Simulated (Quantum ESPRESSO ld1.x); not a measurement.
Species: Np32+. Configuration: [Kr] 4d10 4f14 5s1 (the NIST ground configuration). Calculated with ld1.x of Quantum ESPRESSO 7.5: Dirac Kohn-Sham, LDA (Slater exchange, Perdew-Zunger correlation), spin-unpolarised, spherical densities, point nucleus.

Spin-orbit splittings of the eigenvalues, e(l+1/2) - e(l-1/2), with zeta = 2 splitting/(2l+1) and mean radii in bohr:

| shell | occ. | splitting (eV) | zeta (eV) | <r> j=l-1/2 | <r> j=l+1/2 |
|---|---|---|---|---|---|
| 2p | 6 | 4042 | 2695 | 0.04493 | 0.05529 |
| 3p | 6 | ? | ? | 0.1357 | 0.1543 |
| 3d | 10 | 189.6 | 75.85 | 0.1328 | 0.1383 |
| 4p | 6 | 252.2 | 168.2 | 0.3092 | 0.3442 |
| 4d | 10 | 47.15 | 18.86 | 0.3382 | 0.3483 |
| 4f | 14 | 12.88 | 3.679 | 0.3303 | 0.3349 |

Estimate the 3p splitting.

Answer. 937.5 eV (zeta = 625.0 eV).

Timing: the calculation behind this needed 1.1 s on one thread (processor not recorded).
